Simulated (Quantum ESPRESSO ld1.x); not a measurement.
Problem. Coherent X-ray form factor from a spherical all-electron density. Calculated with ld1.x of Quantum ESPRESSO 7.5: Dirac Kohn-Sham, LDA (Slater exchange, VWN5 correlation), spin-unpolarised, spherical densities, point nucleus.

sin(theta)/lambda (1/angstrom)  f0 (electrons)
0.05                                    80.283
0.1                                     78.257
0.15                                    75.244
0.2                                     71.644
0.25                                    67.814
0.3                                     64.011
0.4                                     56.993
0.5                                     50.989
0.6                                     45.931
0.8                                     37.973
1                                       31.864
1.25                                    25.821
1.5                                     21.275
2                                       15.943

The species is in the configuration that NIST lists as its ground one. Which atom or ion scatters so?

Solution. The astatine ion At4+, [Hg] 6p1. Extrapolating in s^2 from the first two rows gives f0(0) = 81.0, near the electron count 81; among species with that count, the fall with angle is slower the higher Z, and the table is that of Z = 85; from so few rows the species is fixed only to a neighbour or two.

Cost: the run behind this took 0.96 s on one thread of Intel Xeon at 2.6 GHz. The host was shared, so the time is rough.
